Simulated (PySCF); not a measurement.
# Levels of Bk⁸⁴⁺ from EOM-EA-GCCSD

Reference: closed-shell Bk⁸⁵⁺, [Ne] 3s2; one electron is added. Calculated with PySCF 2.14, two-component X2C-1e with screened spin-orbit coupling, an even-tempered Gaussian basis (17 s from 13 bohr⁻², ratio 2.6; 15 p from 17 bohr⁻², ratio 2.6; 6 d from 17 bohr⁻², ratio 2.8; 4 f from 230 bohr⁻², ratio 2.8); frozen 1s2; the 50 highest virtual spinors dropped; of the others 56 kept and the rest restored at second order. No Breit or QED terms. Binding energies in eV.

```csv
level,Koopmans,second order,EOM-CCSD
3p1/2,13314.3,13315.3,13314.3
3p3/2,11915.5,11918.2,11918.4
3d3/2,11596.5,11610.4,11574.4
3d5/2,11312.2,11309.4,11312.1
```

Electric-dipole lines between these computed levels:

```csv
lower,upper,ΔE (eV),vacuum wavelength (nm)
3p1/2,3d3/2,1739.9,0.7126
3p3/2,3d3/2,344.01,3.604
3p3/2,3d5/2,606.29,2.045
```

In EOM-CCSD the overlap with the one-orbital guess is low for 3d3/2 (weight 0.65). That can mean mixing with two-particle, one-hole states, where second order and EOM-CCSD lose accuracy, or only a rotation among the degenerate components of the shell; the terms of those configurations are not listed.

For comparison, the ionisation energy of Bk⁸⁴⁺ is 13300 ± 200 eV (theoretical estimate listed by NIST; NIST Atomic Spectra Database, ionization energies).

Only part of the computed levels is shown.
